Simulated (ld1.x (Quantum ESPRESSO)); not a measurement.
## Building the ultrasoft potential for Ga (Z = 31) (PBEsol, fully relativistic).

The input file (ld1.x (Quantum ESPRESSO) 7.5):

```
&input
   title='Ga', zed=31., rel=2, dft='PBESOL', iswitch=3,
   config='[Ar] 3d10 4s2 4p1', rel_dist='average',
   nld=5, rlderiv=2.30, eminld=-3.0, emaxld=5.0, deld=0.02
 /
 &inputp
   pseudotype=3, tm=.true., lloc=-2, rcloc=2.00,
   nlcc=.true., new_core_ps=.true., rcore=0.95,
   file_pseudopw='Ga.UPF', file_wfcaegen='ae.wfc', file_wfcncgen='nc.wfc', file_beta='beta', file_chi='chi', file_wfcusgen='us.wfc'
 /
6
4S  1  0   2.00   0.00  1.80  2.10  0.0
4S  1  0   0.00  -0.10  1.80  2.10  0.0
4P  2  1   1.00   0.00  1.40  1.75  0.0
4P  2  1   0.00   0.25  1.40  1.75  0.0
3D  3  2  10.00   0.00  0.70  1.00  0.0
3D  3  2   0.00  -0.70  0.70  1.00  0.0
 &test
   configts(1)='3d10 4s2 4p1'
 /
```

Command:

```bash
ld1.x < Ga.in > Ga.out
```

Resulting log (shortened: banner, matrices, multipoles, cross overlaps and the repeated all-electron block are left out):

```
Program LD1 v.7.5
     --------------------------- All-electron run ----------------------------

     Ga
     dirac relativistic calculation

     atomic number is 31.00
     dft =PBESOL   lsd =0 sic =0 latt =0  beta=0.20 tr2=1.0E-14
     Exchange-correlation= PBESOL
                           (   1   4  10   8   0   0   0)
     mesh =1205 r(mesh) = 101.09016 a.u. xmin = -7.00 dx = 0.01250
     1 Ry =  13.60569312 eV, c = 137.03599908

     n l j   nl                  e(Ry)          e(Ha)          e(eV)
     Spin orbit split results
     1 0 0.5 1S 1( 2.00)      -751.0260      -375.5130    -10218.2290
     2 0 0.5 2S 1( 2.00)       -92.6616       -46.3308     -1260.7254
     2 1 0.5 2P 1( 2.00)       -82.0504       -41.0252     -1116.3531
     2 1 1.5 2P 1( 4.00)       -80.0206       -40.0103     -1088.7357
     3 0 0.5 3S 1( 2.00)       -10.8581        -5.4290      -147.7314
     3 1 0.5 3P 1( 2.00)        -7.4305        -3.7153      -101.0976
     3 1 1.5 3P 1( 4.00)        -7.1639        -3.5819       -97.4693
     3 2 1.5 3D 1( 4.00)        -1.4285        -0.7142       -19.4353
     3 2 2.5 3D 1( 6.00)        -1.3945        -0.6973       -18.9734
     4 0 0.5 4S 1( 2.00)        -0.6586        -0.3293        -8.9609
     4 1 0.5 4P 1( 0.33)        -0.1948        -0.0974        -2.6505
     4 1 1.5 4P 1( 0.67)        -0.1861        -0.0931        -2.5322
     Averaged results
     1 0     1S 1( 2.00)      -751.0260      -375.5130    -10218.2290
     2 0     2S 1( 2.00)       -92.6616       -46.3308     -1260.7254
     2 1     2P 1( 6.00)       -80.6972       -40.3486     -1097.9415
     3 0     3S 1( 2.00)       -10.8581        -5.4290      -147.7314
     3 1     3P 1( 6.00)        -7.2528        -3.6264       -98.6788
     3 2     3D 1(10.00)        -1.4081        -0.7040       -19.1581
     4 0     4S 1( 2.00)        -0.6586        -0.3293        -8.9609
     4 1     4P 1( 1.00)        -0.1890        -0.0945        -2.5716

     final scf error:  5.2E-15 reached in  28 iterations

     Etot =   -3885.081737 Ry,   -1942.540868 Ha,  -52859.229870 eV

     Ekin =    3961.848832 Ry,    1980.924416 Ha,   53903.699403 eV
     Encl =   -9377.664159 Ry,   -4688.832079 Ha, -127589.620752 eV
     Eh   =    1678.798842 Ry,     839.399421 Ha,   22841.221862 eV
     Exc  =    -148.065252 Ry,     -74.032626 Ha,   -2014.530383 eV

     normalization and overlap integrals

     s(1S/1S) =  1.000000  <r> =   0.0486  <r2> =    0.0032  r(max) =   0.0319
     s(2S/2S) =  1.000000  <r> =   0.2177  <r2> =    0.0560  r(max) =   0.1833
     s(2P/2P) =  1.000000  <r> =   0.1884  <r2> =    0.0436  r(max) =   0.1446
     s(2P/2P) =  1.000000  <r> =   0.1919  <r2> =    0.0451  r(max) =   0.1482
     s(3S/3S) =  1.000000  <r> =   0.6522  <r2> =    0.4915  r(max) =   0.5647
     s(3P/3P) =  1.000000  <r> =   0.6722  <r2> =    0.5335  r(max) =   0.5647
     s(3P/3P) =  1.000000  <r> =   0.6831  <r2> =    0.5508  r(max) =   0.5718
     s(3D/3D) =  1.000000  <r> =   0.8071  <r2> =    0.8552  r(max) =   0.5305
     s(3D/3D) =  1.000000  <r> =   0.8135  <r2> =    0.8698  r(max) =   0.5371
     s(4S/4S) =  1.000000  <r> =   2.3402  <r2> =    6.3748  r(max) =   1.8984
     s(4P/4P) =  1.000000  <r> =   3.3459  <r2> =   13.5440  r(max) =   2.4993
     s(4P/4P) =  1.000000  <r> =   3.4136  <r2> =   14.1028  r(max) =   2.5626

     ------------------------ End of All-electron run ------------------------

     --------------------- Generating US pseudopotential ---------------------

      Generating local potential from pseudized AE potential:
      Matching radius rcloc =   2.0000
      Enforcing V''(0)=0 (lloc=-2)

      Local pseudo, rcloc= 1.996 Estimated cut-off energy=     7.88 Ry

      Computing core charge for nlcc:

       r > 0.95 : true rho core
      Core charge pseudized with two Bessel functions
      Integrated core pseudo-charge :   9.52

     Fully relativistic calculation: |psi|^2

     Wfc 4S LC norm =  0.99994902 SC norm =  0.00004783 missing  0.00000316

     Wfc 4P LC norm =  0.99997509 SC norm =  0.00002467 missing  0.00000024

     Wfc 4P LC norm =  0.99997604 SC norm =  0.00001891 missing  0.00000505

     Wfc 3D LC norm =  0.99965329 SC norm =  0.00034669 missing  0.00000002

     Wfc 3D LC norm =  0.99965708 SC norm =  0.00034257 missing  0.00000034

      Wfc   4S  rcut= 1.806  Using Troullier-Martins method
      Wfc-us  4S rcutus= 2.098  Estimated cut-off energy=    10.40 Ry

      Wfc   4S  rcut= 1.806  Using Troullier-Martins method
      Wfc-us  4S rcutus= 2.098  Estimated cut-off energy=    11.48 Ry

      Wfc   4P  rcut= 1.406  Using Troullier-Martins method
      Wfc-us  4P rcutus= 1.761  Estimated cut-off energy=    22.83 Ry

      Wfc   4P  rcut= 1.406  Using Troullier-Martins method
      Wfc-us  4P rcutus= 1.761  Estimated cut-off energy=    22.75 Ry

      Wfc   4P  rcut= 1.406  Using Troullier-Martins method
      Wfc-us  4P rcutus= 1.761  Estimated cut-off energy=    23.35 Ry

      Wfc   4P  rcut= 1.406  Using Troullier-Martins method
      Wfc-us  4P rcutus= 1.761  Estimated cut-off energy=    23.24 Ry

      Wfc   3D  rcut= 0.698  Using Troullier-Martins method
      Wfc-us  3D rcutus= 0.991  Estimated cut-off energy=   117.59 Ry

      Wfc   3D  rcut= 0.698  Using Troullier-Martins method
      Wfc-us  3D rcutus= 0.991  Estimated cut-off energy=   117.53 Ry

      Wfc   3D  rcut= 0.698  Using Troullier-Martins method
      Wfc-us  3D rcutus= 0.991  Estimated cut-off energy=   122.02 Ry

      Wfc   3D  rcut= 0.698  Using Troullier-Martins method
      Wfc-us  3D rcutus= 0.991  Estimated cut-off energy=   121.66 Ry

     ------------------- End of pseudopotential generation -------------------

     Computing logarithmic derivative in   2.30431
     Computing logarithmic derivative in   2.30431
     Computing the partial wave expansion
     R is outside the sphere for l=    0 j= 0.50
     R is outside the sphere for l=    0 j= 0.50
     R is outside the sphere for l=    1 j= 0.50
     R is outside the sphere for l=    1 j= 0.50
     R is outside the sphere for l=    1 j= 1.50
     R is outside the sphere for l=    1 j= 1.50
     R is outside the sphere for l=    2 j= 1.50
     R is outside the sphere for l=    2 j= 1.50
     R is outside the sphere for l=    2 j= 2.50
     R is outside the sphere for l=    2 j= 2.50

     ---------------------- Testing the pseudopotential ----------------------

     Ga
     dirac relativistic calculation

     atomic number is 31.00   valence charge is 13.00
     dft =PBESOL   lsd =0 sic =0 latt =0  beta=0.20 tr2=1.0E-14
     mesh =1205 r(mesh) = 101.09016 xmin = -7.00 dx = 0.01250

     n l  j  nl             e AE (Ry)       e PS (Ry)    De AE-PS (Ry)
     3 2 1.5 3D   1( 4.00)       -1.42847       -1.42847        0.00000
     3 2 2.5 3D   1( 6.00)       -1.39452       -1.39452        0.00000
     1 0 0.5 4S   1( 2.00)       -0.65861       -0.65861        0.00000
     2 1 0.5 4P   1( 0.33)       -0.19481       -0.19480       -0.00000
     2 1 1.5 4P   1( 0.67)       -0.18611       -0.18611        0.00000

     eps = 3.1E-16  iter =  4

     Etot =   -3885.081737 Ry,   -1942.540868 Ha,  -52859.229870 eV
     Etotps =  -178.623332 Ry,     -89.311666 Ha,   -2430.294246 eV

     Ekin =     102.170995 Ry,      51.085497 Ha,    1390.107201 eV
     Encl =    -291.508697 Ry,    -145.754348 Ha,   -3966.177870 eV
     Ehrt =     144.580776 Ry,      72.290388 Ha,    1967.121676 eV
     Ecxc =     -51.335435 Ry,     -25.667718 Ha,    -698.454180 eV
     (Ecc =     -21.714769 Ry,     -10.857385 Ha,    -295.444484 eV)
     Epseu=     -82.530972 Ry,     -41.265486 Ha,   -1122.891072 eV

     ---------------------- End of pseudopotential test ----------------------
```

Generation and configuration tests took about 3.2 s on one core of a shared server CPU.

Transferability test of the new file with ld1.x, input:

```
&input
   title='Ga', zed=31., rel=2, dft='PBESOL', iswitch=2,
   config='[Ar] 3d10 4s2 4p1', rel_dist='average'
 /
 &test
   file_pseudo='Ga.UPF', nconf=8,
   configts(1)='3d10 4s2 4p1',
   configts(2)='3d10 4s2 4p0',
   configts(3)='3d10 4s1 4p0',
   configts(4)='3d10 4s0 4p0',
   configts(5)='3d10 4s0 4p3',
   configts(6)='3d10 4s2 4p1.3',
   configts(7)='3d9 4s2 4p2',
   configts(8)='3d10 4s1 4p1'
 /
```

```bash
ld1.x < Ga.test.in > Ga.test.out
```

Pseudopotential blocks of its output, shortened (energy terms left out; the distinct warnings before each block abridged to one line each):

```
     ---------------------- Testing the pseudopotential ----------------------

     n l  j  nl             e AE (Ry)       e PS (Ry)    De AE-PS (Ry)
     3 2 1.5 3D   1( 4.00)       -1.42847       -1.42847        0.00000
     3 2 2.5 3D   1( 6.00)       -1.39452       -1.39452        0.00000
     1 0 0.5 4S   1( 2.00)       -0.65861       -0.65861        0.00000
     2 1 0.5 4P   1( 0.33)       -0.19481       -0.19480       -0.00000
     2 1 1.5 4P   1( 0.67)       -0.18611       -0.18611        0.00000

     eps = 2.8E-16  iter =  4

     Etot =   -3885.081737 Ry,   -1942.540868 Ha,  -52859.229870 eV
     Etotps =  -178.623332 Ry,     -89.311666 Ha,   -2430.294246 eV

     ---------------------- End of pseudopotential test ----------------------

          ---------------------- Testing the pseudopotential ----------------------

     n l  j  nl             e AE (Ry)       e PS (Ry)    De AE-PS (Ry)
     3 2 1.5 3D   1( 4.00)       -2.03824       -2.03759       -0.00066
     3 2 2.5 3D   1( 6.00)       -2.00424       -2.00359       -0.00065
     1 0 0.5 4S   1( 2.00)       -1.20245       -1.20261        0.00016
     2 1 0.5 4P   1( 0.00)       -0.67386       -0.67388        0.00003
     2 1 1.5 4P   1( 0.00)       -0.66108       -0.66111        0.00003

     eps = 4.1E-16  iter =  9

     Etot =   -3884.664177 Ry,   -1942.332089 Ha,  -52853.548679 eV
     Etotps =  -178.205771 Ry,     -89.102886 Ha,   -2424.613040 eV
     dEtot_ae =       0.417560 Ry
     dEtot_ps =       0.417561 Ry,   Delta E=      -0.000001 Ry

     ---------------------- End of pseudopotential test ----------------------

          ---------------------- Testing the pseudopotential ----------------------

     n l  j  nl             e AE (Ry)       e PS (Ry)    De AE-PS (Ry)
     3 2 1.5 3D   1( 4.00)       -2.91510       -2.90727       -0.00783  !
     3 2 2.5 3D   1( 6.00)       -2.88082       -2.87312       -0.00771  !
     1 0 0.5 4S   1( 1.00)       -1.91310       -1.91542        0.00231
     2 1 0.5 4P   1( 0.00)       -1.30933       -1.31047        0.00114
     2 1 1.5 4P   1( 0.00)       -1.29148       -1.29254        0.00106

     eps = 4.6E-16  iter =  9

     Etot =   -3883.110726 Ry,   -1941.555363 Ha,  -52832.412906 eV
     Etotps =  -176.651242 Ry,     -88.325621 Ha,   -2403.462595 eV
     dEtot_ae =       1.971010 Ry
     dEtot_ps =       1.972090 Ry,   Delta E=      -0.001080 Ry

     ---------------------- End of pseudopotential test ----------------------

          Warning: n=3, l=2 expected 0 nodes, found 1
     ---------------------- Testing the pseudopotential ----------------------

     n l  j  nl             e AE (Ry)       e PS (Ry)    De AE-PS (Ry)
     3 2 1.5 3D   1( 4.00)       -3.87592       -3.85893       -0.01700  !
     3 2 2.5 3D   1( 6.00)       -3.84126       -3.82455       -0.01671  !
     1 0 0.5 4S   1( 0.00)       -2.66794       -2.67477        0.00683  !
     2 1 0.5 4P   1( 0.00)       -1.99371       -1.99819        0.00448
     2 1 1.5 4P   1( 0.00)       -1.97049       -1.97478        0.00430

     eps = 2.2E-16  iter =  7

     Etot =   -3880.823368 Ry,   -1940.411684 Ha,  -52801.291812 eV
     Etotps =  -174.359548 Ry,     -87.179774 Ha,   -2372.282497 eV
     dEtot_ae =       4.258369 Ry
     dEtot_ps =       4.263785 Ry,   Delta E=      -0.005416 Ry

     ---------------------- End of pseudopotential test ----------------------

          ---------------------- Testing the pseudopotential ----------------------

     n l  j  nl             e AE (Ry)       e PS (Ry)    De AE-PS (Ry)
     3 2 1.5 3D   1( 4.00)       -1.69179       -1.68207       -0.00972  !
     3 2 2.5 3D   1( 6.00)       -1.65761       -1.64803       -0.00958  !
     1 0 0.5 4S   1( 0.00)       -0.80791       -0.80928        0.00137
     2 1 0.5 4P   1( 1.00)       -0.30315       -0.30338        0.00023
     2 1 1.5 4P   1( 2.00)       -0.29209       -0.29225        0.00016

     eps = 1.4E-15  iter =  9

     Etot =   -3884.097885 Ry,   -1942.048942 Ha,  -52845.843883 eV
     Etotps =  -177.638322 Ry,     -88.819161 Ha,   -2416.892497 eV
     dEtot_ae =       0.983852 Ry
     dEtot_ps =       0.985010 Ry,   Delta E=      -0.001158 Ry

     ---------------------- End of pseudopotential test ----------------------

          ---------------------- Testing the pseudopotential ----------------------

     n l  j  nl             e AE (Ry)       e PS (Ry)    De AE-PS (Ry)
     3 2 1.5 3D   1( 4.00)       -1.28664       -1.28662       -0.00002
     3 2 2.5 3D   1( 6.00)       -1.25269       -1.25268       -0.00002
     1 0 0.5 4S   1( 2.00)       -0.52579       -0.52580        0.00000
     2 1 0.5 4P   1( 0.43)       -0.07924       -0.07924       -0.00000
     2 1 1.5 4P   1( 0.87)       -0.07170       -0.07170        0.00000

     eps = 2.9E-15  iter =  9

     Etot =   -3885.120771 Ry,   -1942.560385 Ha,  -52859.760953 eV
     Etotps =  -178.662369 Ry,     -89.331185 Ha,   -2430.825366 eV
     dEtot_ae =      -0.039034 Ry
     dEtot_ps =      -0.039037 Ry,   Delta E=       0.000003 Ry

     ---------------------- End of pseudopotential test ----------------------

          ---------------------- Testing the pseudopotential ----------------------

     n l  j  nl             e AE (Ry)       e PS (Ry)    De AE-PS (Ry)
     3 2 1.5 3D   1( 3.60)       -2.08411       -2.13700        0.05288  !
     3 2 2.5 3D   1( 5.40)       -2.04764       -2.10007        0.05243  !
     1 0 0.5 4S   1( 2.00)       -0.83493       -0.83065       -0.00428
     2 1 0.5 4P   1( 0.67)       -0.29436       -0.29409       -0.00027
     2 1 1.5 4P   1( 1.33)       -0.28164       -0.28173        0.00009

     eps = 5.2E-15  iter = 12

     Etot =   -3883.588400 Ry,   -1941.794200 Ha,  -52838.911987 eV
     Etotps =  -177.106566 Ry,     -88.553283 Ha,   -2409.657592 eV
     dEtot_ae =       1.493337 Ry
     dEtot_ps =       1.516766 Ry,   Delta E=      -0.023429 Ry

     ---------------------- End of pseudopotential test ----------------------

          ---------------------- Testing the pseudopotential ----------------------

     n l  j  nl             e AE (Ry)       e PS (Ry)    De AE-PS (Ry)
     3 2 1.5 3D   1( 4.00)       -2.17185       -2.16630       -0.00555  !
     3 2 2.5 3D   1( 6.00)       -2.13772       -2.13226       -0.00547  !
     1 0 0.5 4S   1( 1.00)       -1.28234       -1.28343        0.00109
     2 1 0.5 4P   1( 0.33)       -0.74049       -0.74084        0.00035
     2 1 1.5 4P   1( 0.67)       -0.72690       -0.72720        0.00030

     eps = 3.1E-16  iter =  9

     Etot =   -3884.120091 Ry,   -1942.060046 Ha,  -52846.146013 eV
     Etotps =  -177.661235 Ry,     -88.830618 Ha,   -2417.204246 eV
     dEtot_ae =       0.961646 Ry
     dEtot_ps =       0.962097 Ry,   Delta E=      -0.000452 Ry

     ---------------------- End of pseudopotential test ----------------------
```
